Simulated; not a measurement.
The gradient vanishes at this geometry of SnH(OH) (point group Cs).

```xyz
4

Sn    -1.0980     0.0000     0.6238
H      0.4406     0.0000     1.5862
O     -0.1551     0.0000    -1.1550
H      0.8124     0.0000    -1.0551
```
Charge 0, spin multiplicity 1.

Task: A frequency calculation with PBE/def2-TZVP with def2 ECPs, restricted as run follows. What does it show?

Result: Minimum. Vibrational wavenumbers (cm⁻¹): 530, 541, 562, 796, 1587, 3719.
